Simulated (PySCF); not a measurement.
Computed IR spectrum (relative IR intensity) of a molecule C2H4F2OSi. Coordinates come from a PBE0-D3(BJ)/def2-SVP optimisation. The values are those of a single conformer. Computed with PySCF with PBE0-D3(BJ)/def2-SVP. Frequencies are harmonic and unscaled.

Lines under 2 % of the strongest are left out, and lines within 2 cm⁻¹ are merged.

ν (cm⁻¹): 193 (vw), 338 (m), 435 (w), 478 (w), 545 (w), 702 (w), 740 (w), 891 (vs), 930 (m), 938 (m), 1151 (w), 1154 (vs), 1188 (m), 1350 (m), 1379 (w), 1850 (s), 2251 (m), 2264 (m), 2271 (m), 3115 (m) (against the strongest line: vs over 80 %, s over 45 %, m over 15 %, w over 4 %, vw less)

Q: Which structure fits?
(A) FC1(F)CO[SiH2]1
(B) O=C[SiH2]C(F)F
(C) O=C([SiH3])C(F)F
(D) CC(=O)[SiH](F)F

A: C, O=C([SiH3])C(F)F
